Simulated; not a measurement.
Reactions of H$_{4}$SSiTe, SMILES `S[SiH2][TeH]`.

Gas-phase electronic energies from the program, PBE0-D4/def2-TZVP geometries. CCSD(T)/CBS is the MP2 limit (def2-TZVPP, def2-QZVPP) plus CCSD(T) − MP2 in def2-TZVPP, frozen cores. This one scheme is used for every species. Double bonds are as drawn, so ΔE can hold a change between cis and trans. Functionals use def2-TZVPP. B3LYP here is the variant with VWN-RPA as its local correlation; programs differ in this. Elements past krypton have def2 core potentials. For Ga, Te outer-core shells are correlated without core-valence functions, which leaves a few kJ/mol of doubt a bond. Scalar relativity is left out up to krypton. Each species was taken in one conformer, which may not be the lowest. Close contacts that the SMILES don't draw, and that count in the energies: S···Ga 2.84 Å in `[CH3][GaH][SiH2]S`.

```
                                                                 reaction  HF/CBS(def2) (kJ/mol)  B3LYP-D4 (kJ/mol)  PBE-D4 (kJ/mol)  MP2/CBS(def2) (kJ/mol)  CCSD(T)/CBS(def2) (kJ/mol)
         `S[SiH2][TeH]` + `O[SiH2][SiH3]` → `[SiH3][SiH2]O[SiH2]S` + H₂Te                    -77                -64              -43                     -50                         -56
      `S[SiH2][TeH]` + `FB(Cl)C[SiH3]` → `[SiH3]C[SiH2][TeH]` + `FB(S)Cl`                     19                  8                6                       7                           8
    `S[SiH2][TeH]` + `C=C[Si](N)(O)O` → `N[Si](O)(O)[TeH]` + `C=C[SiH2]S`                     -1                 -3               -5                      -5                          -3
          `S[SiH2][TeH]` + `FC([SiH3])S` → `FC([SiH3])[TeH]` + `S[SiH2]S`                      2                 -2                1                      -3                          -4
   `S[SiH2][TeH]` + `[CH3][GaH][CH]=O` → `[CH3][GaH][SiH2]S` + `O=C[TeH]`                     63                 19                0                      33                          29
`S[SiH2][TeH]` + `O[SiH2]/C(O)=C/S` → `O/C([TeH])=C\S` + `O[SiH2][SiH2]S`                    130                104               94                     113                         107
                    `S[SiH2][TeH]` + `C#CCCl` → `ClC[SiH2][TeH]` + `C#CS`                     81                 72               70                      75                          74
                          `S[SiH2][TeH]` + `CCl` → `ClC[SiH2][TeH]` + H₂S                     67                 62               64                      64                          61
```

Largest T1 diagnostic: 0.016, for `O=C[TeH]`.

Wall times of runs on species here (3 to 13 atoms): PBE-D4/def2-TZVPP single point (24 runs), 0.2 to 4.5 s each on 2 to 4 threads, plus one NVIDIA H100 GPU for 2 of the runs; B3LYP-D4/def2-TZVPP single point (24 runs), 0.25 to 13 s each on 2 to 4 threads, plus one NVIDIA H100 GPU for 2 of the runs; PBE0-D4/def2-TZVP relaxation (24 runs), 0.6 s to 4.2 min each on 2 to 4 threads, plus one NVIDIA H100 GPU for 2 of the runs; CCSD(T)/def2-TZVPP single point (24 runs), 0.3 s to 16 min each on 2 to 4 threads, plus one NVIDIA H100 GPU for 3 of the runs. They ran on various AMD EPYC, Arm Neoverse and Intel Xeon processors (where recorded). Some hosts and some GPUs were shared, and the program was a development build.
